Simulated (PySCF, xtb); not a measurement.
Ga(F)(OH)2(SH2) (FGaH4O2S), SMILES S.[OH][Ga]([OH])[F] (of its parts, which are bonded in the computed structure), neutral, multiplicity 1.

xtb with GFN2-xTB at its own geometry gives an orbital gap of 5.52 eV and a dipole moment of 2.94 D.

Geometry optimised at B3LYP-D3(BJ)/def2-SVP. The structure was generated by enumeration; whether it is a known compound was not checked. The values are those of a single conformer.

**Question.** What does M06-2X/def2-TZVP (PySCF) give? (Estimate from the structure and the level; the computed values follow.)

**Answer.** gap 10.47 eV (levels -10.12 and 0.35 eV), dipole 2.44 D.
